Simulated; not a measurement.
Reactions of CH8SSi2, SMILES `CS[SiH2][SiH3]`.

Calculated with an electronic-structure code (gas phase, PBE0-D4/def2-TZVP geometries, no zero-point term in ΔE). CCSD(T)/CBS adds triple-zeta CCSD(T) − MP2 to the extrapolated MP2 energy (def2 sets, frozen cores). This one scheme is used for every species. Functionals use def2-TZVPP. Elements past krypton have def2 core potentials. For Ge, In outer-core shells are correlated without core-valence functions, which leaves a few kJ/mol of doubt a bond. Scalar relativity is left out up to krypton. Each species was taken in one conformer, which may not be the lowest. Close contacts that the SMILES don't draw, and that count in the energies: In···S 2.82 Å in `CS[SiH]([SiH3])[CH2][InH2]`.

| reaction | CCSD(T)/CBS(def2) (eV) |
| --- | --- |
| `CS[SiH2][SiH3]` + `C[O][AlH][NH2]` → `[NH2][AlH][O][SiH2][SiH3]` + `CSC` | -1.11 |
| `CS[SiH2][SiH3]` + `C[Si](F)([SiH3])S` → `CS[SiH2]S` + `C[Si](F)([SiH3])[SiH3]` | ? |
| `CS[SiH2][SiH3]` + `[SiH3][CH2][InH2]` → `CS[SiH]([SiH3])[CH2][InH2]` + SiH₄ | -0.51 |
| `CS[SiH2][SiH3]` + GeH₄ → `[SiH3][SiH2][GeH3]` + CH₃SH | 0.34 |
| `CS[SiH2][SiH3]` + `[OH][In]([SH])[Cl]` → `[SiH3][O][In]([SH])[Cl]` + `CS[SiH3]` | ? |
| `CS[SiH2][SiH3]` + `[NH2][AlH][Cl]` → `C[NH][AlH][Cl]` + `[SiH3][SiH2]S` | 0.33 |

(1) Fill in the missing values. (An estimate is asked.)

Largest T1 diagnostic: 0.015, for `[OH][In]([SH])[Cl]`.

Results:

(1) The calculation gave: `CS[SiH2][SiH3]` + `C[Si](F)([SiH3])S` → `CS[SiH2]S` + `C[Si](F)([SiH3])[SiH3]`: +0.13 eV; `CS[SiH2][SiH3]` + `[OH][In]([SH])[Cl]` → `[SiH3][O][In]([SH])[Cl]` + `CS[SiH3]`: -1.01 eV.

Wall times of runs on species here (5 to 17 atoms): PBE0-D4/def2-TZVPP single point (19 runs), 0.35 to 7 s each on 2 to 4 threads, plus one NVIDIA H100 GPU for 2 of the runs; PBE0-D4/def2-TZVP vibrational analysis (11 runs), 7.5 s to 4.2 min each on 2 to 4 threads. They ran on various AMD EPYC, Arm Neoverse and Intel Xeon processors (where recorded). Some hosts and some GPUs were shared with other jobs. The program was a development build.
